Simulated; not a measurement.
Values are calculated unless marked as measured or tabulated.
Task: Po IV, configuration [Hg] 6p1. Level of theory: scalar-relativistic Kohn-Sham, exchange-only PBE, spin-unpolarised, spherical densities, point nucleus (a radial shooting solver on a logarithmic mesh with Libxc functionals). Some entries of the table are withheld. Estimate them.

orbital,occ.,eigenvalue (hartree),<1/r> (bohr^-1)
1s,2,-3429.462,(1)
2s,2,-619.7926,24.76
2p,6,-528.6659,21.54
3s,2,-151.1918,9.169
3p,6,(2),8.241
3d,10,-99.66618,7.718
4s,2,-35.93888,3.961
4p,6,-27.44737,3.546
4d,10,-17.88161,3.193
4f,14,-7.38017,2.814
5s,2,-7.33472,1.694
5p,6,-4.91723,1.455
5d,10,-2.22936,1.125
6s,2,(3),(4)
6p,1,-1.07024,0.5285
7s,0,-0.60922,0.3100
5f,0,-0.42372,0.3711

Result: 
(1) 1s <1/r> (bohr^-1): 105.4
(2) 3p eigenvalue (hartree): -125.2597
(3) 6s eigenvalue (hartree): -1.56368
(4) 6s <1/r> (bohr^-1): 0.6641

Run time: the run behind this took 0.23 s of wall time on one thread (processor not recorded).
